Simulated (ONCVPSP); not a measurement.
**polonium: variants of one ONCV potential**

Base potential:

```
Element                 : polonium (Po)
Generator               : ONCVPSP 4.0.1
Type                    : optimised norm-conserving Vanderbilt (ONCV)
Functional              : LDA (Perdew-Wang 92)
Relativity              : scalar-relativistic
Frozen core             : [Xe] 4f14
Valence charge          : 16
Reference configuration : 5d10 6s2 6p3.5 (charge +0.5)
Partial waves           : 6s: rc 1.45 bohr, ncon 3, nbas 7, qcut 4 1/bohr, local; 6p: rc 2.40 bohr, ncon 4, nbas 8, qcut 3.9 1/bohr, 2 projectors, debl 2.5 Ha; 5d: rc 1.45 bohr, ncon 4, nbas 9, qcut 12.1 1/bohr, 2 projectors, debl 0.9 Ha
Local potential         : the s channel
Core correction         : Teter function, fcfact 5, rcfact 1.1
```

In the d channel the program set the typed energies aside and used -1.376, 0.250 Ha.

All-electron outer shells of the reference configuration (LDA (PZ), scalar-relativistic, ld1.x):

```
shell  level (eV)  outermost node (bohr)  outermost maximum (bohr)
   5s     -176.26                   0.43                      0.76
   5p     -110.40                   0.47                      0.83
   5d      -37.45                   0.50                      0.99
   6s      -21.12                   0.96                      1.77
   6p       -9.40                   1.10                      2.27
```

Cutoffs, loose and tight: the cutoffs (Ha) at which the residual kinetic energy of the hardest occupied pseudo-wave falls to 1 and 0.1 mHa per electron. They do not see the model core or the augmentation charge, which bear on the density cutoff. Test errors are all-electron minus pseudo excitation energies from the reference, over the configurations 5d10 6s2 6p4; 5d10 6s2 6p3; 5d10 6s2 6p2; 5d9 6s2 6p5. A dash means not determined; rows that change the core or the reference have their own tests. The largest error is taken over the tests solved by every variant that gives reliable tests at all: 5d10 6s2 6p2; 5d10 6s2 6p3; 5d10 6s2 6p4.

A true bound ghost makes a file unfit for plane-wave use even where its test errors are small: the radial tests pick states by their node count and pass the ghost by.

```csv
change,outcome,"cutoff, loose","cutoff, tight",bound ghosts,GHOST(+) flags above zero,largest test error (meV)
base,"generated, projector energies reset by the program",72 Ha,86 Ha,none,none,-9.3
"core [Kr] 4d10 4f14, valence charge 24; reference 5s2 5p6 5d10 6s2 6p2.5; waves now 5s+6s: rc 1.45 bohr, ncon 3, nbas 7, qcut 10.2 1/bohr, 2 projectors; 5p+6p: rc 1.20 bohr, ncon 4, nbas 7, qcut 13.8 1/bohr, 3 projectors, debl 3.1 Ha; 5d: rc 1.10 bohr, ncon 4, nbas 9, qcut 8.3 1/bohr, 2 projectors, debl 1.9 Ha; local potential polynomial inside 1.00 bohr (lpopt 4, dvloc0 1 Ha)",generated,60 Ha,111 Ha,none,s,+7.3
"s: nproj 1; local potential polynomial inside 0.95 bohr (lpopt 1, dvloc0 0 Ha)","generated, projector energies reset by the program",72 Ha,86 Ha,"s, p",none,-8.3
s: qcut 4.2; p: qcut 4.1; d: qcut 12.7,"failed: ERROR pspot: first pseudo wave function has node, program will stop",–,–,–,–,–
core correction none,"generated, projector energies reset by the program",72 Ha,86 Ha,none,none,-9.2
functional PBE,"generated, projector energies reset by the program",72 Ha,86 Ha,none,none,-10
d: nproj 3,"generated, projector energies reset by the program",72 Ha,86 Ha,none,none,-9.3
p: rc 3.32,"generated, projector energies reset by the program",72 Ha,86 Ha,none,none,-30
s: qcut 2.6,"generated, projector energies reset by the program",63 Ha,82 Ha,none,none,-9.3
s: qcut 2.3,"generated, projector energies reset by the program",49 Ha,80 Ha,none,none,-9.3
"core correction Teter function, fcfact 5.1, rcfact 1.1","generated, projector energies reset by the program",72 Ha,86 Ha,none,none,-9.3
"all radii but the core radius scaled by about 1.27 (s 1.84, p 3.06, d 1.84 bohr)","failed: ERROR pspot: first pseudo wave function has node, program will stop",–,–,–,–,–
```

Run times: 12 timed runs behind this (2 unconverged or failed) lasted 0.25 to 5.4 s of wall time each (median 4.2 s), on one thread (processor not recorded).
